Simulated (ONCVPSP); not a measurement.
**Hf (Z = 72) ONCV: all-electron and pseudo phase curves**

```
Element                 : Hf
Generator               : ONCVPSP 4.0.1
Type                    : optimised norm-conserving Vanderbilt (ONCV)
Functional              : PBE
Relativity              : scalar-relativistic
Frozen core             : [Kr] 4d10 4f14
Valence charge          : 12
Reference configuration : 5s2 5p6 5d2 6s2
Partial waves           : 5s+6s: rc 1.55 bohr, ncon 3, nbas 8, qcut 6 1/bohr, 2 projectors; 5p: rc 1.35 bohr, ncon 4, nbas 8, qcut 6.8 1/bohr, 1 projector; 5d: rc 3.05 bohr, ncon 5, nbas 10, qcut 5.7 1/bohr, 2 projectors, debl 3.8 Ha
Local potential         : polynomial inside 0.85 bohr (lpopt 5, dvloc0 3 Ha)
Core correction         : Teter function, fcfact 3.25, rcfact 1.7
```

The phase is arctan(r·R′/R) of the radial function R(r), unwrapped; energies in Ha, scanned from -4 to 5 Ha. A pole is an energy at which the radial function vanishes at the test radius. The pseudo phase is shifted by a multiple of π to meet the all-electron one at the reference energy, and phase errors are pseudo minus all-electron; the curves can meet again beyond the range given. Levels narrower than the energy grid can be missing from the lists of poles.

**Question.** For each channel, where are the poles, and over which energies does the pseudopotential scatter like the atom?

**Answer.**

| channel | radius (bohr) | reference energy (Ha) | poles, all-electron | poles, pseudo | unbroken range about the reference energy with phases within 0.05 rad | phase error 1 Ha above the reference energy (rad) |
| --- | --- | --- | --- | --- | --- | --- |
| s | 1.57 | -0.19 | -1.44 | -1.44 | the whole range | +0.000 |
| p | 1.37 | -1.31 | 1.97 | -0.20, 2.52 | below -0.4 | -0.074 |
| d | 3.09 | -0.10 | 0.12, 2.32 | 0.12, 2.32, 4.31 | below 4.2 | +0.042 |

Note: ghosts flagged at negative energy: s at -137.7 eV, p at -4.0 eV; GHOST(+) flagged for d at 117.6 eV. A true bound ghost makes a file unfit for plane-wave use.

Phases in the s channel:

```csv
E (Ha),all-electron,pseudo
-3.98,0.785,0.788
-3.74,0.563,0.565
-3.50,0.199,0.201
-3.26,-0.302,-0.301
-3.02,-0.759,-0.758
-2.78,-1.057,-1.057
-2.54,-1.239,-1.239
-2.30,-1.356,-1.356
-2.06,-1.438,-1.438
-1.82,-1.499,-1.499
-1.58,-1.546,-1.546
-1.34,-1.586,-1.586
-1.10,-1.620,-1.620
-0.86,-1.651,-1.651
-0.62,-1.679,-1.679
-0.38,-1.706,-1.706
-0.14,-1.734,-1.734
0.10,-1.762,-1.762
0.34,-1.792,-1.792
0.58,-1.824,-1.824
0.82,-1.860,-1.860
1.06,-1.902,-1.902
1.30,-1.951,-1.951
1.54,-2.012,-2.012
1.78,-2.088,-2.088
2.02,-2.187,-2.188
2.26,-2.321,-2.323
2.50,-2.506,-2.509
2.74,-2.757,-2.763
2.98,-3.071,-3.082
3.22,-3.404,-3.417
3.46,-3.692,-3.706
3.70,-3.911,-3.924
3.94,-4.070,-4.081
4.18,-4.185,-4.196
4.42,-4.271,-4.281
4.66,-4.337,-4.346
4.90,-4.389,-4.398
```

Run time: the ONCVPSP run behind this needed 4 s of wall time on one thread (processor not recorded).
